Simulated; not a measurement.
Results of a calculation; reference values are marked as such.
Ionisation of the curium ion Cm3+, [Rn] 5f7, to [Rn] 5f6 as the strength of local exchange is varied. Code: a radial shooting solver on a logarithmic mesh with Libxc functionals. Model: scalar-relativistic Kohn-Sham, Slater X-alpha exchange (alpha = 2/3 is LDA exchange), no correlation, spin-polarised, spherical densities, finite nucleus; open shells are filled with parallel spins first (spin-orbit coupling, left out, can overturn this in heavy ions); Fermi nuclear charge, rms radius 5.8153 fm.

alpha  E(Cm3+) (hartree)  exchange (hartree)  IE (eV)  -e of the level emptied (eV)  <r> of it (bohr)
0.553        -31089.6017           -400.4236   35.341                   27.973 (5f)             1.224
0.633        -31148.0942           -459.2428   37.598                   30.075 (5f)             1.202
0.667        -31172.9879           -484.3087   38.580                   30.993 (5f)             1.193
0.688        -31188.3738           -499.8107   39.193                   31.568 (5f)             1.188
0.699        -31196.4361           -507.9370   39.516                   31.871 (5f)             1.185
0.75         -31233.8443           -545.6686   41.032                   33.296 (5f)             1.172
1.034        -31442.9990           -757.4381   49.989                   41.792 (5f)             1.110

NIST Atomic Spectra Database: 37.7 +/- 0.4 eV (semi-empirical). The Delta-SCF value meets it near alpha = 0.64. Open shells are spherical and high-spin; term and fine-structure splittings are not resolved. Spin-orbit splitting is averaged out at the scalar-relativistic level.

Run times: 14 timed runs behind this needed 0.29 to 0.32 s of wall time each (median 0.31 s), on one thread (processor not recorded).
